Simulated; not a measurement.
Results of a calculation; reference values are marked as such.
The mercury ion Hg4+, configuration [Xe] 4f14 5d8 (the NIST ground configuration). Level of theory: scalar-relativistic Kohn-Sham, RPBE, spin-polarised, spherical densities, point nucleus; open shells are filled with parallel spins first (spin-orbit coupling, left out, can overturn this in heavy ions) (a radial shooting solver on a logarithmic mesh with Libxc functionals).

Normalised radial functions P(r) = r R(r), r in bohr:

```
   r/bohr * 5s down, o 5p down, + 5d up (the largest magnitude, 1.27, reaches the edge; | marks zero, & curves that meet)
 0.002218                             &  *
 0.003389                             &   *
 0.005179                             +o   *
 0.007914                             + o  *
    0.012                             +  o*
  0.01833                             +*  o
  0.02801                         *   |+    o
   0.0428                      *      |  +  o
  0.06489                         *   | o  +
  0.09915                       o     |     *+
   0.1515                     o       |   +    *
   0.2315                       *+    |   o
   0.3509               *   +         |            o
   0.5363                         o  +|        *
   0.8195     o                       |               +          *
    1.252          o                  |              *    +
    1.898                       o     |  *        +
      2.9                            o*  +
    4.432                             &
```

5s down: eigenvalue -167.94 eV, 4 radial nodes at r = 0.0194, 0.0782, 0.202, 0.469 bohr, <r> = 0.896 bohr, 90 % of the charge inside 1.28 bohr. 5p down: eigenvalue -115.61 eV, 3 radial nodes at r = 0.0716, 0.207, 0.505 bohr, <r> = 1.03 bohr, 90 % of the charge inside 1.48 bohr. 5d up: eigenvalue -57.888 eV, 2 radial nodes at r = 0.189, 0.546 bohr, <r> = 1.34 bohr, 90 % of the charge inside 1.99 bohr.

The run behind this took 0.4 s on one thread of Arm Neoverse N1. The host was shared, so the time is rough.
